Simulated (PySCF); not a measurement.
Several molecules and their computed UV-vis stick spectra, shuffled. Method used: PySCF 2.14.0, density-fitted response routines, TDDFT wB97X-D/def2-SVPD, vertical, gas phase, core orbitals frozen in the response. Geometries: PBE0-D3(BJ)/def2-SVP; one conformer of each isolated species. Triplets are in the Tamm–Dancoff approximation. Atoms past krypton carry core potentials; spin–orbit coupling is left out.

A. `C[Si](C)(C)OCCB(F)F`
B. `[O]=[W]1(=[O])([Cl])([Cl])<-[n]2ccccc2-c2cccc[n]->12`
C. `C[Se](C)->[In]([Cl])([Cl])[Cl]`

Lowest singlet levels (six at most, fewer where fewer were computed) with oscillator strengths:

1. 7.59 eV (f 0.009); 8.15 eV (f 0.020); 8.19 eV (f 0.032); 8.29 eV (f 0.042); 8.45 eV (f 0.005); 8.53 eV (f 0.001); T1 7.52 eV
2. 5.65 eV (f 0.161); 5.67 eV (f 0.009); 5.82 eV (f 0.007); 5.87 eV (f 0.083); 5.91 eV (f 0.043); 5.96 eV (f 0.064); T1 4.95 eV
3. 4.59 eV (f 0.000); 4.63 eV (f 0.287); 4.75 eV (f 0.038); 4.85 eV (f 0.004); 4.91 eV (f 0.024); 4.94 eV (f 0.000); T1 3.45 eV

**Question.** Which spectrum belongs to which structure?

**Answer.** 1 = A, 2 = C, 3 = B.
- A: S1 at 7.59 eV, HOMO→LUMO (70%), HOMO→LUMO+1 (13%); Löwdin shares by element: HOMO oxygen 44%, carbon 30% or more (atoms not listed hold the other 26%); LUMO boron 40%, carbon 10% or more, silicon 8% (atoms not listed hold the other 42%); HOMO -9.63 and LUMO 1.81 eV.
- B: S1 at 4.59 eV, HOMO-3→LUMO+3 (40%), HOMO-3→LUMO (28%), HOMO-5→LUMO+3 (18%); Löwdin shares by element: HOMO carbon 20% or more, chlorine 17% (atoms not listed hold the other 63%); LUMO carbon 21% or more, nitrogen 20% (atoms not listed hold the other 59%); HOMO -9.75 and LUMO -1.33 eV; point group C2v, 2 of its 6 listed states under f = 0.0005.
- C: S1 at 5.65 eV, HOMO→LUMO (75%); Löwdin shares by element: HOMO selenium 45%, chlorine 26% or more, indium 7% (atoms not listed hold the other 22%); LUMO chlorine 50%, indium 32% (atoms not listed hold the other 18%); HOMO -10.11 and LUMO -0.50 eV.


Cost: 3 timed runs behind this (TDDFT wB97X-D/def2-SVPD; inputs of 13 to 25 atoms) took 6.2 to 9 min of wall time each, on 1 to 2 threads of Arm Neoverse V1 or Intel Xeon Platinum 8259CL. The hosts were shared with other jobs.
